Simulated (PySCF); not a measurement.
## A ladder of Hamiltonians for Md⁹⁵⁺ (mendelevium, charge +95)

Occupied: 1s1/2, 2s1/2, 2p1/2. Hartree-Fock calculated with PySCF 2.14 in an even-tempered Gaussian basis (15 s from 34 bohr⁻², ratio 2.7; 13 p from 41 bohr⁻², ratio 2.7), Gaussian nucleus throughout. NR is non-relativistic, sf-X2C the spin-free one-electron X2C Hamiltonian, X2C adds the bare one-electron spin-orbit term, X2C-SNSO screens it by Boettger's factors, DC is four-component Dirac-Coulomb, and the Gaunt and Breit terms are added at first order (total energies over the DC spinors, levels after relaxing the spinors in that mean field). QED terms are absent. Levels marked empty are virtual spinors of this ion.

| Hamiltonian | E (hartree) |
| --- | --- |
| X2C | -18024.4855 |
| X2C-SNSO | -18013.9618 |
| DC | -18031.2758 |
| DC+Gaunt | -18000.2671 |
| DC+Breit | -18001.7248 |

| level (eV) | X2C | X2C-SNSO | DC | DC+Gaunt | DC+Breit |
| --- | --- | --- | --- | --- | --- |
| 1s1/2 | -159369.7 | -159378.2 | -159599.9 | -158990.3 | -159009.3 |
| 2s1/2 | -40023.0 | -40025.4 | -40063.9 | -39992.5 | -39999.2 |
| 2p1/2 | -39678.9 | -39537.3 | -39593.3 | -39449.3 | -39461.9 |
| 2p3/2 (empty) | -32500.5 | -32530.4 | -32539.7 | -32483.6 | -32496.7 |
| 3s1/2 (empty) | -16512.6 | -16513.1 | -16523.1 | -16503.5 | -16506.4 |

Problem. How large are the two-electron picture-change error of X2C and the Breit correction in the total energy?

Solution. X2C-1e lies 6.7903 hartree above Dirac-Coulomb; Gaunt adds 31.0087 and the full Breit term 29.5510 hartree.

Weight of the small component: 1s1/2 0.159, 2s1/2 0.0399, 2p1/2 0.0399, 2p3/2 0.0328, 3s1/2 0.0164.

Koopmans' value for the highest occupied level at DC+Breit: 39461.9 eV, against an ionisation energy of 39500 ± 400 eV (theoretical estimate listed by NIST; NIST Atomic Spectra Database, ionization energies); the former lacks relaxation, correlation, QED and recoil.

The whole ladder took 87 s of wall time on 1 thread of Intel(R) Xeon(R) Platinum 8375C CPU @ 2.90GHz (shared host), launched as `OMP_NUM_THREADS=1 python relrun2.py TASK.json OUT` (a driver that calls PySCF for each Hamiltonian).
